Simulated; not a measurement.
Species: the californium ion Cf5+. Configuration: [Rn] 5f7 (the NIST ground configuration).

All-electron calculation, scalar-relativistic Kohn-Sham, exchange-only r2SCAN, spin-polarised, spherical densities, finite nucleus; open shells are filled with parallel spins first (spin-orbit coupling, left out, can overturn this in heavy ions); meta-GGA in the generalised Kohn-Sham scheme; Fermi nuclear charge, rms radius 5.84 fm (estimated from 0.836 A^(1/3) + 0.57 fm). Program: a radial shooting solver on a logarithmic mesh with Libxc functionals.

Energy parts (eV):
| part | energy |
|---|---|
| total | -895417.97 |
| kinetic | 1082703.12 |
| electron-nucleus | -2288087.64 |
| Hartree | 324169.03 |
| exchange | -14202.49 |

Orbitals (lengths in bohr, moments of r in powers of bohr):
| orbital | occ. | eigenvalue (eV) | <r> |
|---|---|---|---|
| 1s up | 1 | -135698.8 | 0.01240 |
| 1s down | 1 | -135698.8 | 0.01240 |
| 2s up | 1 | -26100.03 | 0.05198 |
| 2s down | 1 | -26100.04 | 0.05198 |
| 2p up | 3 | -21182.41 | 0.04935 |
| 2p down | 3 | -21182.40 | 0.04935 |
| 3s up | 1 | -6787.938 | 0.1342 |
| 3s down | 1 | -6786.383 | 0.1342 |
| 3p up | 3 | -5438.545 | 0.1400 |
| 3p down | 3 | -5436.895 | 0.1400 |
| 3d up | 5 | -4375.508 | 0.1279 |
| 3d down | 5 | -4374.249 | 0.1279 |
| 4s up | 1 | -1849.421 | 0.2887 |
| 4s down | 1 | -1848.694 | 0.2888 |
| 4p up | 3 | -1408.126 | 0.3135 |
| 4p down | 3 | -1407.665 | 0.3136 |
| 4d up | 5 | -1001.071 | 0.3244 |
| 4d down | 5 | -1000.471 | 0.3244 |
| 4f up | 7 | -585.1897 | 0.3157 |
| 4f down | 7 | -583.8811 | 0.3156 |
| 5s up | 1 | -474.5450 | 0.5923 |
| 5s down | 1 | -469.9358 | 0.5894 |
| 5p up | 3 | -335.2761 | 0.6679 |
| 5p down | 3 | -328.9801 | 0.6643 |
| 5d up | 5 | -196.6524 | 0.7683 |
| 5d down | 5 | -189.1850 | 0.7655 |
| 5f up | 7 | -67.5554 | 1.034 |
| 5f down | 0 | -60.2666 | 1.060 |
| 6s up | 1 | -118.5567 | 1.251 |
| 6s down | 1 | -112.8993 | 1.276 |
| 6p up | 3 | -81.5057 | 1.496 |
| 6p down | 3 | -77.7302 | 1.532 |

The highest occupied level is 5f up at -67.555 eV. The density falls to 0.001 e/bohr^3 at r = 3.09 bohr.

The calculation behind this needed 0.34 s on one thread (processor not recorded).
